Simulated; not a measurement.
`NC[CH2][SbH2]`, 12 atoms. Total charge 0; spin multiplicity 1. Correlated methods include outer-core shells of Sb, which these sets cover unevenly. Sb: def2 effective core potential. All runs use 4 threads of an Arm Neoverse V1 on a shared host. Correlated methods freeze the cores.

Give the basis size and wall time and peak host memory of each of these runs. RKS PBE0-D4/def2-TZVP relaxation (7 steps); RKS ωB97M-V/def2-QZVPP energy; direct RPA on PBE orbitals/def2-TZVPP energy; RKS PBE0-D4/def2-QZVPP energy; RKS PBE0-D4/def2-TZVP frequencies; RKS B97M-V/def2-TZVPP energy; RHF-MP2/def2-QZVPP energy; RKS B3LYP-D4/def2-TZVPP energy and forces; RHF-CCSD(T)/def2-TZVPP energy; RHF-CCSD(T)/def2-SVP energy; RKS BLYP-D4/def2-TZVPP energy; RKS ωB97M-V/def2-SVP energy. (Estimate.)

Computed: Other jobs shared the machine, so times are rough.

```json
{"level": "RKS BLYP-D4/def2-TZVPP", "job": "energy", "functions": "255", "wall time": "2.6 s", "peak host memory (GiB)": "0.31"}
{"level": "RKS ωB97M-V/def2-SVP", "job": "energy", "functions": "108", "wall time": "4.9 s", "peak host memory (GiB)": "0.34"}
{"level": "RKS B3LYP-D4/def2-TZVPP", "job": "energy and forces", "functions": "255", "wall time": "6.5 s", "peak host memory (GiB)": "0.71"}
{"level": "direct RPA on PBE orbitals/def2-TZVPP", "job": "energy", "functions": "255", "wall time": "8 s", "peak host memory (GiB)": "0.75"}
{"level": "RKS PBE0-D4/def2-QZVPP", "job": "energy", "functions": "493", "wall time": "9.5 s", "peak host memory (GiB)": "1.7"}
{"level": "RHF-CCSD(T)/def2-SVP", "job": "energy", "functions": "108", "wall time": "10 s", "peak host memory (GiB)": "0.61"}
{"level": "RKS B97M-V/def2-TZVPP", "job": "energy", "functions": "255", "wall time": "12 s", "peak host memory (GiB)": "0.41"}
{"level": "RKS ωB97M-V/def2-QZVPP", "job": "energy", "functions": "493", "wall time": "24 s", "peak host memory (GiB)": "2.1"}
{"level": "RHF-MP2/def2-QZVPP", "job": "energy", "functions": "493", "wall time": "29 s", "peak host memory (GiB)": "3.3"}
{"level": "RKS PBE0-D4/def2-TZVP", "job": "relaxation (7 steps)", "functions": "191", "wall time": "30 s", "peak host memory (GiB)": "0.48"}
{"level": "RKS PBE0-D4/def2-TZVP", "job": "frequencies", "functions": "191", "wall time": "3.1 min", "peak host memory (GiB)": "0.49"}
{"level": "RHF-CCSD(T)/def2-TZVPP", "job": "energy", "functions": "255", "wall time": "5.1 min", "peak host memory (GiB)": "6.4"}
```

B3LYP here is the variant with VWN-RPA as its local correlation; programs differ in this.
